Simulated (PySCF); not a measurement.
**AtPb and its ions**

r²SCAN; At def2-SVP with ECP60, Pb def2-SVP with ECP60; scalar-relativistic core potentials (PySCF 2.14). Neutral (UKS): doublet (π ↑), Re = 2.912 Å, ωe = 139 cm⁻¹, De = 2.78 eV, HOMO -4.17 eV, LUMO -3.74 eV.

AtPb⁺ (UKS): singlet (closed shell), Re = 2.785 Å, ωe = 170 cm⁻¹. The energies at the minima are -455.60391 hartree for AtPb and -455.35959 for AtPb⁺.

(1) Work out the adiabatic ionisation energy, without and with harmonic zero-point energies (1 hartree = 27.2114 eV, 1 eV = 8065.5 cm⁻¹), and the change of the bond length.

Spin–orbit coupling is left out, which matters for elements this heavy, above all for dissociation energies. States were picked by a PBE0 search and need not be the measured ground states.

Results:

(1) At r²SCAN: 0.24432 hartree = 6.648 eV between the minima; the zero-point term (170.0 − 139.0)/2 cm⁻¹ = +0.002 eV makes it 6.650 eV. Re changes by -12.7 pm against the neutral. The electron leaves a π orbital, and the shorter bond of the ion fits an antibonding orbital, or a change in how ionic the bond is.
